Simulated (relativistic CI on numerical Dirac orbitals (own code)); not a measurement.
## Slater and spin-orbit integrals, Ts82+

Calculated at this level of theory: Dirac-Coulomb-Breit CI, separate exchange-only KLI orbitals for each configuration, QED by a radiative potential, unscaled Slater integrals (own radial code, finite nucleus).

Slater integrals F^k, G^k are unscaled and averaged over j, outside the closed core [Ar] 3d10; ζ comes from projecting the Hamiltonian with its Breit term on Σ l·s of the shell.

- 4s²4p⁵: ζ(4p) = 6.6018e+06 cm⁻¹; <r>(4p) = 0.2129, <r^2>(4p) = 0.05198 (bohr units).
- 4s²4p⁴4d: F^2(4p,4p) = 457630, ζ(4p) = 6.6069e+06, F^2(4p,4d) = 453310, G^1(4p,4d) = 546940, G^3(4p,4d) = 350750, ζ(4d) = 666110 cm⁻¹; <r>(4p) = 0.2128, <r^2>(4p) = 0.05197, <r>(4d) = 0.2159, <r^2>(4d) = 0.05357 (bohr units).
- 4s²4p⁴4f: F^2(4p,4p) = 457490, ζ(4p) = 6.5982e+06, F^2(4p,4f) = 472890, G^2(4p,4f) = 351080, G^4(4p,4f) = 263270, ζ(4f) = 153490 cm⁻¹; <r>(4p) = 0.2129, <r^2>(4p) = 0.05201, <r>(4f) = 0.1959, <r^2>(4f) = 0.04306 (bohr units).

Averages of the first 10 configurations, taken without configuration mixing, which lowers the lowest level and can move excited configurations by several eV; other configurations of the list can lie among them:

| Configuration | Parity | States | Average energy above the lowest level (eV) |
| --- | --- | --- | --- |
| 4s²4p⁵ | odd | 6 | 410.1 |
| 4s²4p⁴4d | even | 150 | 1271.7 |
| 4s4p⁶ | even | 2 | 1481.3 |
| 4s²4p⁴4f | odd | 210 | 1754.9 |
| 4s4p⁵4d | odd | 120 | 2334.3 |
| 4s4p⁵4f | even | 168 | 2817.5 |
| 4s²4p³4d4f | even | 2800 | 2618.1 |
| 4s4p⁴4d² | even | 1350 | 3193.5 |
| 4p⁶4d | even | 10 | 3417.7 |
| 4s²4p⁴5s | even | 30 | 2943.2 |

The run behind this took 1.1 s on one thread of Intel Xeon 6975P-C (Granite Rapids). The host was shared, so the time is rough.
